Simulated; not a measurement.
`[NH]=[Mo](=[NH])([F])[Cl]` and `[CH3][Mo](=[NH])(=[NH])[Cl]` differ in one atom or group.

PBE0-D4/def2-TZVP geometries, multiplicity 1. Each molecule was computed in one conformer, which needn't be the lowest.

Elements past krypton have def2 core potentials.

| property | `[NH]=[Mo](=[NH])([F])[Cl]` |
| --- | --- |
| zero-point energy (PBE0-D4/def2-TZVP) / kJ/mol | 82.9 |
| LUMO energy (ωB97M-V/def2-TZVPP) / eV | -0.32 |
| HOMO energy (B3LYP/def2-TZVPP) / eV | -8.17 |
| size of the dipole moment (PBE/def2-TZVPP) / D | 3.03 |
| HOMO energy (PBE/def2-TZVPP) / eV | -7.06 |
| HOMO–LUMO gap (B3LYP/def2-TZVPP) / eV | 5.53 |

Problem. Give the same properties after the change, and the shifts. (Best estimate.)

Solution. Computed: 
| property | `[CH3][Mo](=[NH])(=[NH])[Cl]` | shift |
| --- | --- | --- |
| zero-point energy (PBE0-D4/def2-TZVP) / kJ/mol | 170.8 | 87.9 |
| LUMO energy (ωB97M-V/def2-TZVPP) / eV | -0.21 | 0.11 |
| HOMO energy (B3LYP/def2-TZVPP) / eV | -7.78 | 0.39 |
| size of the dipole moment (PBE/def2-TZVPP) / D | 2.59 | -0.44 |
| HOMO energy (PBE/def2-TZVPP) / eV | -6.71 | 0.35 |
| HOMO–LUMO gap (B3LYP/def2-TZVPP) / eV | 5.30 | -0.23 |

With PBE0 the HOMO rises by 0.39 eV and the LUMO rises by 0.15 eV, so the gap narrows by about 0.24 eV. PBE moves the HOMO by 0.35 eV and ωB97M-V by 0.38 eV. The zero-point energy changes by 87.9 kJ/mol with +9 modes. Dipoles are sizes alone; their direction can turn.

B3LYP here is the variant with VWN-RPA as its local correlation; programs differ in this.

Wall-clock times of runs on species here (7 to 10 atoms): PBE0-D4/def2-TZVPP single point (2 runs), 2 to 2.9 s each; B97M-V/def2-TZVPP single point (2 runs), 5 to 9 s each; wB97M-V/def2-TZVPP single point (2 runs), 7 to 11 s each; PBE0-D4/def2-TZVP relaxation (2 runs), 16 to 22 s each; PBE0-D4/def2-TZVP vibrational analysis (2 runs), 87 s to 1.7 min each. They ran on 4 threads of Intel Xeon 6975P-C (where recorded). Some hosts were shared, so the times are rough. The program was a development build.
